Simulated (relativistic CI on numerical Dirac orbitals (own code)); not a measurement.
## At25+: computed level list

Computed by Dirac-Coulomb-Breit CI, KLI orbitals optimised for each configuration, model QED, unscaled Slater integrals (own radial code, finite nucleus).

Configuration list (outside the closed core [Kr]): 4d¹⁰4f¹⁴, 4d¹⁰4f¹³5s, 4d¹⁰4f¹²5s², 4d¹⁰4f¹³5p, 4d¹⁰4f¹²5s5p, 4d¹⁰4f¹²5p², 4d¹⁰4f¹²5s5d, 4d¹⁰4f¹³5d, 4d¹⁰4f¹²5p5d, 4d⁹4f¹³5s², 4d⁹4f¹⁴5s, 4d¹⁰4f¹³5f, 4d¹⁰4f¹³6s, 4d⁹4f¹³5s5p, 4d¹⁰4f¹²5d², 4d¹⁰4f¹³6p. Levels of other configurations are missing.

```tsv
No.	Configuration	Term	J	E (eV)	%	Next component (%)	Landé g	jj configuration (%)
41	4d¹⁰4f¹²5s5p	³G°	4	210.421	23	17 ⁵G°	1.018	4f5/2^5 4f7/2^7 5s 5p1/2 (94)
42	4d¹⁰4f¹²5s5p	⁵G°	3	210.815	38	21 ⁵F°	1.056	4f5/2^5 4f7/2^7 5s 5p1/2 (90)
43	4d¹⁰4f¹²5s5p	³D°	1	211.974	47	23 ⁵F°	0.663	4f7/2^6 5s 5p1/2 (82)
44	4d¹⁰4f¹²5s5p	³F°	2	212.655	23	18 ³P°	1.003	4f7/2^6 5s 5p1/2 (82)
45	4d¹⁰4f¹²5s5p	³F°	3	212.880	25	24 ³D°	1.164	4f7/2^6 5s 5p1/2 (83)
46	4d¹⁰4f¹²5s5p	³G°	5	212.918	22	21 ⁵G°	1.057	4f5/2^5 4f7/2^7 5s 5p1/2 (95)
47	4d¹⁰4f¹²5s5p	⁵I°	6	213.242	30	23 ³I°	1.078	4f5/2^5 4f7/2^7 5s 5p1/2 (96)
48	4d¹⁰4f¹²5s5p	³G°	4	213.886	23	20 ³H°	0.990	4f5/2^5 4f7/2^7 5s 5p1/2 (96)
49	4d¹⁰4f¹²5s5p	⁵F°	2	214.170	29	21 ⁵D°	1.154	4f5/2^5 4f7/2^7 5s 5p1/2 (83)
50	4d¹⁰4f¹²5s5p	⁵I°	4	214.520	26	19 ³F°	0.989	4f5/2^5 4f7/2^7 5s 5p1/2 (85)
51	4d¹⁰4f¹²5s5p	³G°	5	214.900	24	23 ³H°	1.082	4f5/2^5 4f7/2^7 5s 5p1/2 (97)
52	4d¹⁰4f¹²5s5p	³G°	3	215.293	27	17 ³D°	0.946	4f5/2^5 4f7/2^7 5s 5p1/2 (94)
53	4d¹⁰4f¹²5s5p	⁵G°	4	215.388	32	24 ³F°	1.156	4f5/2^5 4f7/2^7 5s 5p1/2 (96)
54	4d¹⁰4f¹²5s5p	³G°	3	215.445	31	21 ³F°	1.062	4f5/2^5 4f7/2^7 5s 5p1/2 (94)
55	4d¹⁰4f¹²5s5p	⁵D°	0	215.612	54	42 ³P°		4f7/2^6 5s 5p1/2 (84)
56	4d¹⁰4f¹²5s5p	³F°	2	216.533	33	25 ¹D°	1.038	4f5/2^5 4f7/2^7 5s 5p1/2 (89)
57	4d¹⁰4f¹²5s5p	³H°	4	216.928	39	22 ⁵I°	0.845	4f5/2^4 4f7/2^8 5s 5p1/2 (85)
58	4d¹⁰4f¹²5s5p	³K°	6	216.975	44	27 ³I°	0.986	4f5/2^5 4f7/2^7 5s 5p1/2 (95)
59	4d¹⁰4f¹²5s5p	⁵D°	1	217.380	50	30 ⁵P°	1.658	4f5/2^5 4f7/2^7 5s 5p1/2 (92)
60	4d¹⁰4f¹²5s5p	⁵G°	2	219.331	23	18 ³F°	1.060	4f5/2^5 4f7/2^7 5s 5p1/2 (59)
61	4d¹⁰4f¹²5s5p	³P°	1	219.346	32	24 ⁵D°	1.564	4f7/2^6 5s 5p1/2 (64)
62	4d¹⁰4f¹²5s5p	³D°	3	219.416	23	21 ⁵D°	1.208	4f5/2^5 4f7/2^7 5s 5p1/2 (81)
63	4d¹⁰4f¹²5s5p	³P°	1	220.209	28	19 ³S°	1.195	4f5/2^5 4f7/2^7 5s 5p1/2 (60)
64	4d¹⁰4f¹²5s5p	³H°	6	220.294	45	33 ³K°	1.030	4f5/2^5 4f7/2^7 5s 5p1/2 (92)
65	4d¹⁰4f¹²5s5p	³I°	5	220.790	34	25 ³H°	0.963	4f5/2^4 4f7/2^8 5s 5p1/2 (91)
66	4d¹⁰4f¹²5s5p	³K°	7	221.031	48	28 ³I°	1.049	4f5/2^5 4f7/2^7 5s 5p1/2 (93)
67	4d¹⁰4f¹²5s5p	³H°	4	221.276	21	20 ³G°	0.988	4f5/2^4 4f7/2^8 5s 5p1/2 (94)
68	4d¹⁰4f¹²5s5p	³G°	3	221.590	39	26 ⁵H°	0.791	4f5/2^4 4f7/2^8 5s 5p1/2 (93)
69	4d¹⁰4f¹²5s5p	³I°	5	221.632	37	34 ³H°	0.954	4f5/2^5 4f7/2^7 5s 5p1/2 (90)
70	4d¹⁰4f¹²5s5p	³D°	2	221.852	30	24 ⁵D°	1.166	4f5/2^4 4f7/2^8 5s 5p1/2 (60)
71	4d¹⁰4f¹²5s5p	³D°	1	222.780	63	15 ¹P°	0.920	4f5/2^5 4f7/2^7 5s 5p1/2 (88)
72	4d¹⁰4f¹²5s5p	³P°	2	222.814	30	22 ³D°	1.371	4f5/2^5 4f7/2^7 5s 5p1/2 (82)
73	4d¹⁰4f¹²5s5p	³P°	0	222.872	53	24 ⁵D°		4f5/2^5 4f7/2^7 5s 5p1/2 (96)
74	4d¹⁰4f¹²5s5p	³F°	3	225.386	27	23 ³D°	1.148	4f5/2^4 4f7/2^8 5s 5p1/2 (86)
75	4d¹⁰4f¹²5s5p	³D°	1	226.183	37	28 ³P°	0.962	4f5/2^4 4f7/2^8 5s 5p1/2 (76)
76	4d¹⁰4f¹²5s5p	³P°	2	226.333	22	21 ¹D°	1.138	4f5/2^4 4f7/2^8 5s 5p1/2 (81)
77	4d¹⁰4f¹²5s5p	³P°	0	232.740	87	10 ⁵D°		4f5/2^4 4f7/2^8 5s 5p1/2 (86)
78	4d¹⁰4f¹²5s5p	³P°	1	236.720	63	19 ¹P°	1.366	4f5/2^4 4f7/2^8 5s 5p1/2 (84)
79	4d¹⁰4f¹²5s5p	⁵I°	8	245.281	97	3 ³K°	1.244	4f7/2^6 5s 5p3/2 (95)
80	4d¹⁰4f¹²5s5p	⁵G°	6	247.347	47	34 ³H°	1.239	4f7/2^6 5s 5p3/2 (96)
81	4d¹⁰4f¹²5s5p	³G°	5	247.749	29	22 ⁵F°	1.205	4f7/2^6 5s 5p3/2 (92)
82	4d¹⁰4f¹²5s5p	⁵H°	7	247.826	56	27 ³I°	1.224	4f7/2^6 5s 5p3/2 (94)
83	4d¹⁰4f¹²5s5p	³G°	4	248.100	46	28 ¹G°	1.048	4f7/2^6 5s 5p3/2 (91)
84	4d¹⁰4f¹²5s5p	³F°	4	248.955	35	25 ³G°	1.218	4f7/2^6 5s 5p3/2 (97)
85	4d¹⁰4f¹²5s5p	³G°	5	248.972	36	19 ⁵F°	1.200	4f7/2^6 5s 5p3/2 (95)
86	4d¹⁰4f¹²5s5p	⁵G°	6	249.456	37	35 ³H°	1.221	4f7/2^6 5s 5p3/2 (95)
87	4d¹⁰4f¹²5s5p	³F°	3	249.588	34	20 ³D°	1.082	4f7/2^6 5s 5p3/2 (91)
88	4d¹⁰4f¹²5s5p	³F°	2	249.883	49	17 ³D°	0.764	4f7/2^6 5s 5p3/2 (91)
89	4d¹⁰4f¹²5s5p	³D°	3	252.434	24	22 ⁵D°	1.228	4f7/2^6 5s 5p3/2 (57)
90	4d¹⁰4f¹²5s5p	⁵I°	7	252.547	54	46 ³I°	1.159	4f5/2^5 4f7/2^7 5s 5p3/2 (96)
91	4d¹⁰4f¹²5s5p	⁵D°	2	252.728	29	23 ³P°	1.280	4f7/2^6 5s 5p3/2 (77)
92	4d¹⁰4f¹²5s5p	⁵G°	4	252.882	29	24 ⁵F°	1.147	4f5/2^5 4f7/2^7 5s 5p3/2 (81)
93	4d¹⁰4f¹²5s5p	⁵G°	3	252.960	37	32 ³G°	0.977	4f5/2^5 4f7/2^7 5s 5p3/2 (68)
94	4d¹⁰4f¹²5s5p	⁵H°	5	253.773	26	25 ⁵G°	1.147	4f5/2^5 4f7/2^7 5s 5p3/2 (91)
95	4d¹⁰4f¹²5s5p	⁵D°	1	253.996	45	29 ³P°	1.291	4f7/2^6 5s 5p3/2 (72)
96	4d¹⁰4f¹²5s5p	³H°	6	254.127	30	28 ⁵I°	1.153	4f5/2^5 4f7/2^7 5s 5p3/2 (95)
97	4d¹⁰4f¹²5s5p	³F°	4	254.176	35	17 ⁵G°	1.165	4f7/2^6 5s 5p3/2 (67)
98	4d¹⁰4f¹²5s5p	⁵D°	0	254.706	56	40 ³P°		4f7/2^6 5s 5p3/2 (71)
99	4d¹⁰4f¹²5s5p	⁵G°	2	255.084	53	19 ¹D°	0.660	4f5/2^5 4f7/2^7 5s 5p3/2 (69)
100	4d¹⁰4f¹²5s5p	³H°	6	255.173	31	22 ¹I°	1.141	4f5/2^5 4f7/2^7 5s 5p3/2 (98)
101	4d¹⁰4f¹²5s5p	³G°	5	255.214	34	26 ³H°	1.117	4f5/2^5 4f7/2^7 5s 5p3/2 (72)
102	4d¹⁰4f¹²5s5p	³G°	3	255.327	23	21 ⁵D°	1.159	4f5/2^5 4f7/2^7 5s 5p3/2 (85)
103	4d¹⁰4f¹²5s5p	³H°	4	255.433	23	23 ³G°	1.103	4f5/2^5 4f7/2^7 5s 5p3/2 (81)
104	4d¹⁰4f¹²5s5p	¹F°	3	255.842	26	24 ³G°	0.958	4f5/2^5 4f7/2^7 5s 5p3/2 (93)
105	4d¹⁰4f¹²5s5p	³F°	4	256.047	36	22 ¹G°	1.134	4f5/2^5 4f7/2^7 5s 5p3/2 (96)
106	4d¹⁰4f¹²5s5p	⁵G°	5	256.253	38	38 ³G°	1.176	4f5/2^5 4f7/2^7 5s 5p3/2 (60)
107	4d¹⁰4f¹²5s5p	³F°	2	256.342	33	22 ⁵D°	1.077	4f5/2^5 4f7/2^7 5s 5p3/2 (81)
108	4d¹⁰4f¹³5d	³P°	2	256.458	61	20 ³D°	1.343	4f7/2^7 5d3/2 (83)
109	4d¹⁰4f¹²5s5p	³G°	5	256.530	65	12 ⁵H°	1.162	4f5/2^5 4f7/2^7 5s 5p3/2 (67)
110	4d¹⁰4f¹²5s5p	³I°	7	256.887	83	11 ⁵H°	1.152	4f7/2^6 5s 5p3/2 (91)
```

Energies count from the lowest computed level; ° marks odd parity. Filled j subshells are mostly left out of the jj labels.

The mean weight of the leading LS term, summed over parents, in these 70 levels is 39 %, and that of the leading jj configuration (from the same eigenvectors) 85 %, so jj coupling describes them better and the LS labels are nominal.

At this charge transitions that keep the count of f electrons are usually good to a few per cent. Terms inside the open d or f shell come out 10 to 20 % too wide with unscaled integrals. Levels that differ in their count of f electrons can be misplaced by several ten thousand cm⁻¹, since the correlation energy of f electrons is missing or only estimated; rates across such gaps can be off by orders of magnitude.

LS names give the leading component of a level, which can be under half, so a name can repeat, a term be missing and a line seem to break the LS rules.

Run time: the run behind this needed 1.4 s of wall time on one thread (processor not recorded).
